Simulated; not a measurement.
Results of a calculation; reference values are marked as such.
The californium ion Cf+, 97 electrons, occupied as [Rn] 5f9 7s0.5 7p1.5 (fractional occupations, a model configuration).

Level of theory: Dirac Kohn-Sham, BLYP, spin-unpolarised, spherical densities, point nucleus; open shells fill j = l - 1/2 first (a radial shooting solver on a logarithmic mesh with Libxc functionals).

Energy parts (eV):
| part | energy |
|---|---|
| total | -900973.68 |
| kinetic | 1151051.90 |
| electron-nucleus | -2368786.15 |
| Hartree | 331474.44 |
| exchange-correlation | -14713.87 |

Orbitals (lengths in bohr, moments of r in powers of bohr; <r^-3> diverges for s and p1/2):
| orbital | occ. | eigenvalue (eV) | <r^2> | <r^-3> |
|---|---|---|---|---|
| 1s1/2 | 2 | -135478.0 | 0.0002170 | - |
| 2s1/2 | 2 | -25937.51 | 0.003165 | - |
| 2p1/2 | 2 | -25048.08 | 0.002150 | - |
| 2p3/2 | 4 | -19773.57 | 0.003309 | 44570 |
| 3s1/2 | 2 | -6686.141 | 0.02055 | - |
| 3p1/2 | 2 | -6284.283 | 0.01835 | - |
| 3p3/2 | 4 | -5048.662 | 0.02440 | 11370 |
| 3d3/2 | 4 | -4433.501 | 0.01816 | 2037 |
| 3d5/2 | 6 | -4192.877 | 0.01974 | 1506 |
| 4s1/2 | 2 | -1774.100 | 0.09406 | - |
| 4p1/2 | 2 | -1590.218 | 0.09314 | - |
| 4p3/2 | 4 | -1257.879 | 0.1193 | 3107 |
| 4d3/2 | 4 | -971.9430 | 0.1167 | 529.7 |
| 4d5/2 | 6 | -912.4135 | 0.1247 | 380.3 |
| 4f5/2 | 6 | -535.6768 | 0.1142 | 97.58 |
| 4f7/2 | 8 | -519.3627 | 0.1179 | 90.51 |
| 5s1/2 | 2 | -414.6325 | 0.3884 | - |
| 5p1/2 | 2 | -340.0124 | 0.4161 | - |
| 5p3/2 | 4 | -255.4061 | 0.5333 | 786.6 |
| 5d3/2 | 4 | -147.3123 | 0.6508 | 114.2 |
| 5d5/2 | 6 | -134.7384 | 0.6993 | 80.49 |
| 5f5/2 | 6 | -18.0508 | 1.545 | 10.82 |
| 5f7/2 | 3 | -16.3365 | 1.653 | 9.710 |
| 6s1/2 | 2 | -68.9302 | 1.864 | - |
| 6p1/2 | 2 | -46.6839 | 2.317 | - |
| 6p3/2 | 4 | -33.0140 | 3.216 | 119.0 |
| 7s1/2 | 0.5 | -11.6406 | 12.39 | - |
| 7p1/2 | 1.5 | -7.5768 | 18.50 | - |
| 7p3/2 | 0 | -6.1737 | 24.71 | 12.82 |

The highest occupied level is 7p1/2 at -7.577 eV. The density falls to 0.001 e/bohr^3 at r = 5.05 bohr. Summed over all electrons, <r^2> = 84.03 bohr^2, which gives a Langevin (diamagnetic) susceptibility term of -66.6 x 10^-6 cm^3/mol.

Time and hardware: the run behind this needed 0.26 s of wall time on one thread (processor not recorded).
